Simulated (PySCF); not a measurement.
3,3,3-trifluoroprop-1-yne (C3HF3), SMILES C(F)(F)(F)C#C. Heavy atoms are numbered as in [CH:1]#[C:2][C:3]([F:4])([F:5])[F:6]. Hydrogens are named by the atom that carries them.

Geometry optimised at B3LYP-D3(BJ)/def2-SVP.

Level of theory: ωB97X/def2-TZVP (PySCF).

Atomic charges (e), one atom of each kind:

| atom | Mulliken | IAO | Löwdin | meta-Löwdin |
|---|---|---|---|---|
| C1 (CH) | 0.02 | -0.14 | -0.02 | -0.11 |
| C2 | -0.31 | -0.09 | -0.07 | -0.09 |
| C3 | 0.53 | 0.84 | -0.68 | 0.80 |
| F4 | -0.16 | -0.27 | 0.21 | -0.26 |
| H on C1 | 0.23 | 0.22 | 0.14 | 0.19 |

Löwdin populations depend strongly on the basis set: the positive charge on fluorine is not the real C–F polarity, and bond orders in the Löwdin basis can be inflated.

Task: Give the Mayer and Wiberg (Löwdin basis) orders of the bonds between heavy atoms. (The exact figures need the calculation; the answer reports its results.)

Result: 
```json
[
 {"bond": "C1–C2", "Mayer": "2.80", "Wiberg": "2.97"},
 {"bond": "C2–C3", "Mayer": "1.12", "Wiberg": "1.17"},
 {"bond": "C3–F4", "Mayer": "1.16", "Wiberg": "1.76"},
 {"bond": "C3–F5", "Mayer": "1.16", "Wiberg": "1.76"},
 {"bond": "C3–F6", "Mayer": "1.16", "Wiberg": "1.76"}
]
```
